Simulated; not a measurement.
Reactions of CH4BNO2, SMILES `NB(O)C=O`.

Computed with an electronic-structure code on PBE0-D4/def2-TZVP structures; ΔE is electronic, products minus reactants. CCSD(T)/CBS is the MP2 limit (def2-TZVPP, def2-QZVPP) plus CCSD(T) − MP2 in def2-TZVPP, frozen cores. This one scheme is used for every species. DFT in def2-TZVPP. def2 core potentials past Kr. For Te outer-core shells are correlated without core-valence functions, which leaves a few kJ/mol of doubt a bond. One conformer a species, not always the lowest.

```json
{"reaction": "`NB(O)C=O` + H₂O → `O=CB(O)O` + NH₃", "PBE-D4 (kJ/mol)": "-27"}
{"reaction": "`NB(O)C=O` + SiH₄ → `O=CB(O)[SiH3]` + NH₃", "PBE-D4 (kJ/mol)": "123"}
{"reaction": "`NB(O)C=O` + `B[SiH2]BO` → `BB(N)O` + `O=C[SiH2]BO`", "PBE-D4 (kJ/mol)": "18"}
{"reaction": "`NB(O)C=O` + CH₄ → `CB(O)C=O` + NH₃", "PBE-D4 (kJ/mol)": "103"}
{"reaction": "`NB(O)C=O` + `C=CC[TeH]` → `NB(O)[TeH]` + `C=CCC=O`", "PBE-D4 (kJ/mol)": "-52"}
```

Give the CCSD(T)/CBS values in the same order. (An estimate is asked.)

The program gave: -27, 130, 16, 102, -52 kJ/mol.

Largest T1 diagnostic: 0.017, for `O=C[SiH2]BO`.

Wall times of runs on species here (3 to 11 atoms): PBE-D4/def2-TZVPP single point (14 runs), 0.25 to 2.9 s each; PBE0-D4/def2-TZVP vibrational analysis (12 runs), 0.8 s to 3 min each. They ran on 2 to 4 threads of various AMD EPYC, Arm Neoverse and Intel Xeon processors (where recorded). Some hosts were shared with other jobs. The program was a development build.
